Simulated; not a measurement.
Reactions of ClF2H3Si2, SMILES `F[Si](F)([SiH3])Cl`.

Calculated with an electronic-structure code (gas phase, PBE0-D4/def2-TZVP geometries, no zero-point term in ΔE). CBS: MP2 limit from def2 TZ/QZ plus the TZ coupled-cluster correction, frozen cores. This one scheme is used for every species. def2 core potentials past Kr. For Br, Cd, Ge, Te outer-core shells are correlated without core-valence functions, which leaves a few kJ/mol of doubt a bond. Scalar relativity is left out up to krypton. Each species was taken in one conformer, which may not be the lowest.

(1) Order these by ΔE at CCSD(T)/CBS, lowest first. (An estimate is asked.)
A. `F[Si](F)([SiH3])Cl` + `CCO[SiH2]Cl` → `F[Si](F)(Cl)O[SiH2]Cl` + `CC[SiH3]`
B. `F[Si](F)([SiH3])Cl` + `C#[C][GeH3]` → `[SiH3]C#[C][GeH3]` + `F[SiH](F)Cl`
C. `F[Si](F)([SiH3])Cl` + `C=CCC` → `CC/C=C/[SiH3]` + `F[SiH](F)Cl`
D. `F[Si](F)([SiH3])Cl` + HBr → `F[Si](F)([SiH3])Br` + HCl
E. `F[Si](F)([SiH3])Cl` + `OC[TeH]` → `[SiH3]OC[TeH]` + `F[SiH](F)Cl`
F. `F[Si](F)([SiH3])Cl` + `[NH2][Cd][OH]` → `[NH2][Cd][O][SiH3]` + `F[SiH](F)Cl`
G. `F[Si](F)([SiH3])Cl` + `C=CC(=C)N` → `C=C[Si](F)(F)[SiH3]` + `C=C(N)Cl`
H. `F[Si](F)([SiH3])Cl` + `N[SiH3]` → `[SiH3]N[SiH3]` + `F[SiH](F)Cl`

Largest T1 diagnostic: 0.016, for `[NH2][Cd][OH]`.

Answers

(1) A (-2.12 eV), F (-1.19 eV), E (-0.95 eV), H (-0.64 eV), B (-0.45 eV), C (-0.10 eV), D (+0.05 eV), G (+1.55 eV).

Wall times of runs on species here: PBE0-D4/def2-TZVP vibrational analysis (18 runs), 1.5 s to 5.1 min each. They ran on 2 to 4 threads of various AMD EPYC, Arm Neoverse and Intel Xeon processors (where recorded), plus one NVIDIA H100 GPU for one of the runs. Some shared hosts and GPUs; development build.
